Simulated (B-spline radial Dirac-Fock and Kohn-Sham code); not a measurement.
# Lr⁹²⁺: scattering cross sections and density moments

System: lawrencium as Lr⁹²⁺, [Ne] 3s1.

Level of theory: relativistic Hartree-Fock (Dirac-Fock) wave functions, averaged over the configuration; an atomic code on a B-spline grid.

- Sum of ⟨r⟩: 0.4976 bohr
- Sum of ⟨r²⟩: 0.03573 bohr²
- Sum of ⟨1/r⟩: 587.32 per bohr
- Langevin diamagnetic susceptibility: -0.0283 × 10⁻⁶ cm³/mol
- Lamb shielding (α²/3)Σ⟨1/r⟩: 10430 ppm

Coherent scattering is the Thomson cross section weighted by f₀², without anomalous dispersion; incoherent scattering is Klein-Nishina weighted by S. The Lamb formula is the non-relativistic shielding expression. Electron correlation is left out. A dash stands where the photon energy is too low for the impulse approximation behind that column.

| hν (keV) | coherent (b) | incoherent (b) | incoherent per electron (b) |
| --- | --- | --- | --- |
| 1 | 80.48 | – | – |
| 8.0478 | 79.69 | – | – |
| 10 | 79.26 | – | – |
| 17.4793 | 76.87 | – | – |
| 20 | 75.82 | – | – |
| 50 | 58.86 | – | – |
| 100 | 34.31 | 1.953 | 0.178 |
| 200 | 13.82 | 2.670 | 0.243 |

Values without a named source are computed, but for edge energies of neutral atoms, which are taken from tables.
